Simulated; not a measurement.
No LXX, configuration [Ar] 3d10 4s2 4p3 (the NIST ground configuration).

Calculated with a radial shooting solver on a logarithmic mesh with Libxc functionals: scalar-relativistic Kohn-Sham, PBEsol, spin-polarised, spherical densities, finite nucleus; open shells are filled with parallel spins first (spin-orbit coupling, left out, can overturn this in heavy ions); Fermi nuclear charge, rms radius 5.9 fm (estimated from 0.836 A^(1/3) + 0.57 fm).

Energy parts (Ry):
total: -64366.3501
kinetic: 81423.7798
electron-nucleus: -154711.9103
Hartree: 9680.0734
exchange-correlation: -758.2930

Orbitals (lengths in bohr, moments of r in powers of bohr):
orbital  occ.  eigenvalue (Ry)  <1/r>
1s up       1        -11353.38  149.8
1s down     1        -11352.98  149.8
2s up       1        -2478.996  35.44
2s down     1        -2478.757  35.44
2p up       3        -2041.838  27.67
2p down     3        -2041.506  27.67
3s up       1        -876.1789  13.12
3s down     1        -875.8363  13.12
3p up       3        -755.8494  10.99
3p down     3        -755.4615  11.00
3d up       5        -671.6423  10.06
3d down     5        -671.2852  10.06
4s up       1        -429.0679  6.377
4s down     1        -427.3665  6.387
4p up       3        -384.1820  5.588
4p down     0        -382.4416  5.590

The highest occupied level is 4p up at -5227.1 eV. For comparison, the ionisation energy in NIST's Atomic Spectra Database is 5110 eV (theoretical). In exact Kohn-Sham theory the highest level is minus the ionisation energy, but local and semilocal functionals leave it too shallow, through self-interaction and a potential that decays too fast; potentials with the right tail come closer. Spin moment in Bohr magnetons: 3. The density falls to 0.001 e/bohr^3 at r = 0.68 bohr. Summed over all electrons, <r^2> = 0.7050 bohr^2, which gives a Langevin (diamagnetic) susceptibility term of -0.558 x 10^-6 cm^3/mol. The spin density at the nucleus is -539.4 e/bohr^3 (1s -363.5, 2s 116.4, 3s 38.5, 4s -330.7). The electron density at the nucleus is 1.636e+07 e/bohr^3 (large components only).

Run time: the run behind this took 0.19 s of wall time on one thread (processor not recorded).
